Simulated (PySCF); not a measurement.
C₂H₇BS₂, singlet, geometry from GFN2-xTB; PBE/6-31G, IEF-PCM(acetonitrile) run with PySCF.

PySCF was given this input:
```python
from pyscf import gto, scf, dft, solvent

mol = gto.Mole()
mol.atom = '''
    B    -0.248315   -0.086023    0.154540
    H    -1.216320   -0.537863    0.628811
    S    -0.380469    1.190064   -1.076261
    C    -2.194578    1.346375   -1.259820
    H    -2.625544    0.370041   -1.453174
    H    -2.367512    2.004428   -2.104322
    H    -2.615767    1.778071   -0.357863
    S     1.345828   -0.703367    0.642536
    C     0.889901   -2.031544    1.816044
    H     0.487775   -1.592394    2.723154
    H     1.799736   -2.578529    2.038030
    H     0.161526   -2.689769    1.354927
'''
mol.basis = '6-31g'
mol.charge = 0
mol.spin = 0
mol.verbose = 4
mol.build()

mf = dft.RKS(mol)
mf.xc = 'pbe'
mf = mf.PCM()
mf.with_solvent.method = 'IEF-PCM'
mf.with_solvent.eps = 35.688
mf.with_solvent.r_probe = 0.5
mf.kernel()
```

What the program printed (banner, timings and long lists left out):

```
PySCF version 2.14.0

[INPUT] verbose = 4
[INPUT] num. atoms = 12
[INPUT] num. electrons = 56
[INPUT] charge = 0
[INPUT] spin (= nelec alpha-beta = 2S) = 0
[INPUT] symmetry False subgroup None
[INPUT] Mole.unit = angstrom
[INPUT] Symbol           X                Y                Z      unit          X                Y                Z       unit  Magmom
[INPUT]  1 B     -0.248315000000  -0.086023000000   0.154540000000 AA   -0.469247342621  -0.162559910413   0.292038275290 Bohr   0.0
[INPUT]  2 H     -1.216320000000  -0.537863000000   0.628811000000 AA   -2.298511679831  -1.016413762537   1.188280574114 Bohr   0.0
[INPUT]  3 S     -0.380469000000   1.190064000000  -1.076261000000 AA   -0.718982208887   2.248895030704  -2.033838528551 Bohr   0.0
[INPUT]  4 C     -2.194578000000   1.346375000000  -1.259820000000 AA   -4.147151378996   2.544280010961  -2.380714766250 Bohr   0.0
[INPUT]  5 H     -2.625544000000   0.370041000000  -1.453174000000 AA   -4.961559087995   0.699276144860  -2.746100871339 Bohr   0.0
[INPUT]  6 H     -2.367512000000   2.004428000000  -2.104322000000 AA   -4.473949276621   3.787819956410  -3.976592257897 Bohr   0.0
[INPUT]  7 H     -2.615767000000   1.778071000000  -0.357863000000 AA   -4.943083235675   3.360067220032  -0.676263060115 Bohr   0.0
[INPUT]  8 S      1.345828000000  -0.703367000000   0.642536000000 AA    2.543246330771  -1.329170995057   1.214217065174 Bohr   0.0
[INPUT]  9 C      0.889901000000  -2.031544000000   1.816044000000 AA    1.681669167977  -3.839061770003   3.431825790160 Bohr   0.0
[INPUT] 10 H      0.487775000000  -1.592394000000   2.723154000000 AA    0.921761160410  -3.009188542401   5.146015255014 Bohr   0.0
[INPUT] 11 H      1.799736000000  -2.578529000000   2.038030000000 AA    3.401008136520  -4.872713614249   3.851318533647 Bohr   0.0
[INPUT] 12 H      0.161526000000  -2.689769000000   1.354927000000 AA    0.305239901996  -5.082926748345   2.560440948779 Bohr   0.0

nuclear repulsion = 256.366839031019
number of shells = 43
number of NR pGTOs = 186
number of NR cGTOs = 67
basis = 6-31g
ecp = {}

******** <class 'pyscf.solvent._attach_solvent.PCMRKS'> ********
method = PCMRKS
initial guess = minao
damping factor = 0
level_shift factor = 0
DIIS = <class 'pyscf.scf.diis.CDIIS'>
diis_start_cycle = 1
diis_space = 8
diis_damp = 0
SCF conv_tol = 1e-09
SCF conv_tol_grad = None
SCF max_cycles = 50
direct_scf = True
direct_scf_tol = 1e-13
XC library pyscf.dft.libxc version 7.1.2
    S. Lehtola, C. Steigemann, M. J. T. Oliveira, and M. A. L. Marques,  SoftwareX 7, 1–5 (2018)
XC functionals = pbe
    J. P. Perdew, K. Burke, and M. Ernzerhof,  Phys. Rev. Lett. 77, 3865 (1996)
    J. P. Perdew, K. Burke, and M. Ernzerhof,  Phys. Rev. Lett. 78, 1396 (1997)
    J. P. Perdew, K. Burke, and M. Ernzerhof,  Phys. Rev. Lett. 77, 3865 (1996)
    J. P. Perdew, K. Burke, and M. Ernzerhof,  Phys. Rev. Lett. 78, 1396 (1997)
radial grids:
    Treutler-Ahlrichs [JCP 102, 346 (1995); DOI:10.1063/1.469408] (M4) radial grids

becke partition: Becke, JCP 88, 2547 (1988); DOI:10.1063/1.454033
pruning grids: <function nwchem_prune>
grids dens level: 3
symmetrized grids: False
atomic radii adjust function: <function treutler_atomic_radii_adjust>
small_rho_cutoff = 0
******** <class 'pyscf.solvent.pcm.PCM'> (In testing) ********

WARN: PCM is an experimental feature. It is still in testing.
Features and APIs may be changed in the future.

lebedev_order = 29 (302 grids per sphere)
eps = 35.688
frozen = False
Set gradient conv threshold to 3.16228e-05
Initial guess from minao.
tot grids = 148704
PCM E_diel = -3.38280344426151e-05
Solvent Energy = -3.38280344426151e-05
init E= -901.342693111881
  HOMO = -0.262441066538798  LUMO = -0.101034856949983  gap/eV = 4.39209
PCM E_diel = -0.00451837699826616
Solvent Energy = -0.00451837699826616
cycle= 1 E= -901.057561775312  delta_E= 0.285  |g|= 0.341  |ddm|=  3.4
  HOMO = -0.179324051648122  LUMO = -0.0242617080173413  gap/eV = 4.21946
PCM E_diel = -0.00436634309128549
Solvent Energy = -0.00436634309128549
cycle= 2 E= -901.037132782997  delta_E= 0.0204  |g|= 0.447  |ddm|= 0.872
  HOMO = -0.201961014635315  LUMO = -0.0444676341535335  gap/eV = 4.28561
PCM E_diel = -0.00316751644715402
Solvent Energy = -0.00316751644715402
cycle= 3 E= -901.092128721677  delta_E= -0.055  |g|= 0.066  |ddm|= 0.476
  HOMO = -0.210826782443844  LUMO = -0.0530640022082152  gap/eV = 4.29294
PCM E_diel = -0.00397632743701606
Solvent Energy = -0.00397632743701606
cycle= 4 E= -901.093565959428  delta_E= -0.00144  |g|= 0.014  |ddm|= 0.141
  HOMO = -0.208917804951742  LUMO = -0.0512005641180626  gap/eV = 4.29170
PCM E_diel = -0.0038065365280657
Solvent Energy = -0.0038065365280657
cycle= 5 E= -901.093638531069  delta_E= -7.26e-05  |g|= 0.00122  |ddm|= 0.0272
  HOMO = -0.208990700791414  LUMO = -0.0514028609077866  gap/eV = 4.28818
PCM E_diel = -0.00380568593509871
Solvent Energy = -0.00380568593509871
cycle= 6 E= -901.093638895188  delta_E= -3.64e-07  |g|= 0.00074  |ddm|= 0.00248
  HOMO = -0.209025954182686  LUMO = -0.0513462624174648  gap/eV = 4.29068
PCM E_diel = -0.00381097957646412
Solvent Energy = -0.00381097957646412
cycle= 7 E= -901.093639083182  delta_E= -1.88e-07  |g|= 0.000131  |ddm|= 0.00121
  HOMO = -0.209022797351132  LUMO = -0.0513556507894211  gap/eV = 4.29034
PCM E_diel = -0.00381094483412401
Solvent Energy = -0.00381094483412401
cycle= 8 E= -901.093639090448  delta_E= -7.27e-09  |g|= 7.51e-06  |ddm|= 0.000314
  HOMO = -0.209022742021132  LUMO = -0.0513557402008491  gap/eV = 4.29034
PCM E_diel = -0.00381084062987953
Solvent Energy = -0.00381084062987953
cycle= 9 E= -901.093639090468  delta_E= -2.05e-11  |g|= 6.36e-07  |ddm|= 1.93e-05
  HOMO = -0.209022867962562  LUMO = -0.0513558442404192  gap/eV = 4.29034
PCM E_diel = -0.00381084569123685
Solvent Energy = -0.00381084569123685
Extra cycle  E= -901.093639090469  delta_E= -1.36e-12  |g|= 6.07e-07  |ddm|= 1.97e-06
converged SCF energy = -901.093639090469
```
